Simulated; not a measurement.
Mulliken charges of `C[CH2][Ge][SH]` from B3LYP/def2-TZVPP (PBE0-D4/def2-TZVP geometry).

| atom | x (Å) | y (Å) | z (Å) | charge (e) |
| --- | --- | --- | --- | --- |
| C1 | -0.845 | 0.480 | -0.183 | -0.253 |
| C2 | -0.329 | -0.736 | 0.557 | -0.262 |
| Ge3 | 1.609 | -1.258 | 0.591 | 0.274 |
| S4 | 2.548 | 0.327 | -0.662 | -0.299 |
| H5 | -1.928 | 0.588 | -0.075 | 0.093 |
| H6 | -0.393 | 1.403 | 0.192 | 0.080 |
| H7 | -0.635 | 0.420 | -1.255 | 0.079 |
| H8 | -0.589 | -0.686 | 1.624 | 0.087 |
| H9 | -0.823 | -1.651 | 0.201 | 0.087 |
| H10 | 1.468 | 1.062 | -0.986 | 0.115 |

Q: By hand: the dipole of these point charges (1 e Å = 4.8032 D).

A: Σ q r = (-0.236, -0.252, 0.215) e Å, of length 0.407 e Å = 1.95 D.

Q: How does the dipole of the full density compare? (Estimate.)

A: Computed: (-0.408, 0.005, 0.066) e Å, 1.99 D; the point charges give 0.98 times that, at 49° from its direction.

Point charges leave out the atoms' own dipoles, such as those of lone pairs, and Mulliken's split depends on the basis, so the two needn't agree.

B3LYP here is the variant with VWN-RPA as its local correlation; programs differ in this.

Wall times of runs on this molecule (10 atoms): PBE0-D4/def2-TZVPP single point, 1.6 s; PBE0-D4/def2-TZVP relaxation, 10 s; PBE0-D4/def2-TZVP vibrational analysis, 73 s. They ran on 4 threads of Intel Xeon 6975P-C. The hosts were shared, and the program was a development build.
